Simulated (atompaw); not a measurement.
**Pseudopotential generation for Sb (Z = 51): PAW (atompaw), LDA (PW92), scalar-relativistic.**

- Element: antimony
- Generator: atompaw 4.2.0.5
- Type: PAW
- Functional: LDA (PW92)
- Relativity: scalar-relativistic
- Frozen core: [Kr]
- Valence charge: 15
- Reference configuration: 4d10 5s2 5p3
- Partial waves: 5s (bound): rc 2.15 bohr; 5s channel at 0.95 Ry: rc 2.40 bohr; 5p (bound): rc 2.40 bohr; 5p channel at 1.4 Ry: rc 2.40 bohr; 4d (bound): rc 1.50 bohr; 4d channel at -1.15 Ry: rc 1.50 bohr
- Local potential: bessel scheme, radius 2.20 bohr
- Core correction: smooth core density matched at 2.25 bohr
- Augmentation charge: gaussian compensation charge, radius 1.75 bohr; PAW radius 2.40 bohr; waves and projectors: custom polynom vanderbiltortho

All-electron outer shells of the reference configuration (LDA (PW92), scalar-relativistic, ld1.x):

```
shell  level (eV)  outermost node (bohr)  outermost maximum (bohr)
   4s     -148.50                   0.39                      0.73
   4p     -101.61                   0.39                      0.76
   4d      -33.56                   0.38                      0.84
   5s      -13.09                   0.95                      1.88
   5p       -4.99                   1.04                      2.32
```

Q: Estimate the cutoffs (Ry, on a coarse ladder) from which the occupation-weighted sum of valence levels, in a spherical-Bessel basis at the reference potential, stays within 10 and 1 mRy of its value at 400 Ry.

A: 70 Ry and 120 Ry.

Q: Does the potential have ghost states?

A: No extra level below or beside the all-electron valence levels (s, p, d, f tested).

Q: Is the overlap operator S = 1 + Σ q|β⟩⟨β| positive definite (Bessel basis up to 400 Ry)?

A: Yes: its lowest eigenvalue is 0.10 (s channel).

Q: Which valence shell sets the plane-wave cutoff?

A: 4d: its level needs 70 Ry to come within 1 mRy, against 12 Ry for 5s.

The atompaw run behind this took 3.2 s of wall time on one thread (processor not recorded).
